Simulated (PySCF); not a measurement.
Po⁺: excitation energy

Po⁺ [Xe] 4f14 5d10 6s2 6p3 (4S) → Po⁺ [Xe] 4f14 5d10 6s1 6p3 7s1 (6S), as a difference of total energies. Calculation: PySCF 2.14, in aug-cc-pwCVTZ-DK3 with one added diffuse shell each of s, d, f type (12s10p9d6f1g, 138 functions); the spin-free X2C one-electron Hamiltonian (Gaussian nucleus). Correlated levels: valence: [Xe] 4f14 5d10 frozen; valence and next inner shell: [Kr] 4d10 4f14 frozen. The calculations carry no spin-orbit coupling.

```tsv
method	excitation energy (cm⁻¹)
UHF	136190
LDA	157680
PBE	154780
PBE0	152570
r2SCAN	153610
MP2 (valence)	142970
SCS-MP2 (valence)	146090
MP2 (valence and next inner shell)	153150
SCS-MP2 (valence and next inner shell)	154170
```

Spin-orbit coupling is strong in these open shells (close to jj coupling). The scalar numbers leave it out and a first-order estimate fails, so it can dominate the gap to the real levels.

The promoted electron is Rydberg-like, and one or two diffuse shells describe it only roughly, which tends to raise the upper state.
